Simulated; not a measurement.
Consider the formal exchange of groups at a Te–C bond: `C[Te]C(F)(F)F` + `N[SiH](O)F` → `C[Te][SiH](N)F` + `OC(F)(F)F`.

Computed with an electronic-structure code on PBE0-D4/def2-TZVP structures; ΔE is electronic, products minus reactants. CCSD(T)/CBS adds triple-zeta CCSD(T) − MP2 to the extrapolated MP2 energy (def2 sets, frozen cores). This one scheme is used for every species. Functionals use def2-TZVPP. B3LYP here is the variant with VWN-RPA as its local correlation; programs differ in this. def2 core potentials past Kr. For Te outer-core shells are correlated without core-valence functions, which leaves a few kJ/mol of doubt a bond. One conformer a species, not always the lowest.

(1) Is it downhill or uphill in electronic energy at CCSD(T)/CBS, and by how much? (Estimate.)

(2) What do these levels give: B3LYP-D4, B2PLYP, PBE, PBE0, B3LYP, HF/CBS(def2)? (Best estimate.)

Largest T1 diagnostic among the species: 0.012.

Answers

(1) Computed: Uphill: ΔE = +0.39 eV.

(2) The program gave: B3LYP-D4 0.40, B2PLYP 0.40, PBE 0.30, PBE0 0.21, B3LYP 0.43, HF/CBS(def2) 0.24 eV.

In def2-TZVPP, CCSD(T) changes the Hartree–Fock value by +0.12 eV (the triples alone add +0.01 eV) and MP2 changes it by +0.12 eV. From PBE to PBE0 (25 % exact exchange), in def2-TZVPP and without D4, ΔE moves by −0.09 eV.

Wall times of runs on species here (6 to 11 atoms): PBE0-D4/def2-TZVPP single point (4 runs), 1.6 to 6 s each; PBE0-D4/def2-TZVP vibrational analysis (3 runs), 60 s to 3.3 min each. They ran on 2 to 4 threads of AMD EPYC 7R13 or Arm Neoverse V1 (where recorded). Some hosts were shared, so the times are rough. The program was a development build.
